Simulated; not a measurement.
Results of a calculation; reference values are marked as such.
Species: Hs+. Configuration: [Rn] 5f14 6d5 7s2.

Code: a radial shooting solver on a logarithmic mesh with Libxc functionals. Model: Dirac Kohn-Sham, BLYP, spin-unpolarised, spherical densities, finite nucleus; open shells fill j = l - 1/2 first; Fermi nuclear charge, rms radius 5.97 fm (estimated from 0.836 A^(1/3) + 0.57 fm).

Energy parts (hartree):
| part | energy |
|---|---|
| total | -42862.7067 |
| kinetic | 58849.9497 |
| electron-nucleus | -116507.8481 |
| Hartree | 15449.3433 |
| exchange-correlation | -654.1517 |

Orbitals (lengths in bohr, moments of r in powers of bohr; r(90%) holds 90 % of the orbital's charge):
orbital  occ.  eigenvalue (hartree)      <r>  r(90%)  small-component weight
1s1/2       2             -6375.789  0.01052  0.0199                1.88e-01
2s1/2       2             -1272.773  0.04319  0.0695                4.59e-02
2p1/2       2             -1237.956  0.03386  0.0589                4.64e-02
2p3/2       4             -913.3204  0.04654  0.0759                3.60e-02
3s1/2       2             -337.4485   0.1139   0.169                1.61e-02
3p1/2       2             -320.6053   0.1056   0.161                1.61e-02
3p3/2       4             -242.7844   0.1282   0.192                1.30e-02
3d3/2       4             -216.3313   0.1095   0.171                1.29e-02
3d5/2       6             -202.4268   0.1158   0.179                1.22e-02
4s1/2       2             -94.34301   0.2447   0.351                6.19e-03
4p1/2       2             -86.21125   0.2404   0.349                6.11e-03
4p3/2       4             -64.37572   0.2822   0.407                4.91e-03
4d3/2       4             -51.65999   0.2742   0.405                4.69e-03
4d5/2       6             -47.99903   0.2855   0.420                4.43e-03
4f5/2       6             -31.27057   0.2655   0.405                4.08e-03
4f7/2       8             -30.21067   0.2708   0.412                3.97e-03
5s1/2       2             -23.59865   0.4881   0.687                2.28e-03
5p1/2       2             -20.04899   0.4980   0.707                2.18e-03
5p3/2       4             -13.99221   0.5824   0.826                1.70e-03
5d3/2       4              -8.81243   0.6225   0.899                1.46e-03
5d5/2       6              -7.93852   0.6491   0.938                1.36e-03
6s1/2       2              -4.14000    1.029    1.45                6.23e-04
6p1/2       2              -2.94693    1.113    1.59                5.31e-04
5f5/2       6              -1.96948   0.7937    1.21                9.11e-04
6p3/2       4              -1.82626    1.362    1.96                3.55e-04
5f7/2       8              -1.80450   0.8144    1.25                8.72e-04
7s1/2       2              -0.56315    2.636    3.82                9.16e-05
6d3/2       4              -0.54475    1.901    2.89                1.78e-04
6d5/2       1              -0.46818    2.048    3.13                1.52e-04
7p1/2       0              -0.33908    3.236    4.77                5.80e-05
7p3/2       0              -0.24245    4.049    5.93                3.64e-05

The highest occupied level is 6d5/2 at -12.740 eV. For comparison, the ionisation energy in NIST's Atomic Spectra Database is 18.2 eV (semi-empirical). In exact Kohn-Sham theory the highest level is minus the ionisation energy, but local and semilocal functionals leave it too shallow, through self-interaction and a potential that decays too fast; potentials with the right tail come closer.

Beside tabulated values, note that spin-unpolarised runs miss the spin-polarisation part of the exchange energy of open shells.

The calculation behind this took 0.25 s on one thread (processor not recorded).
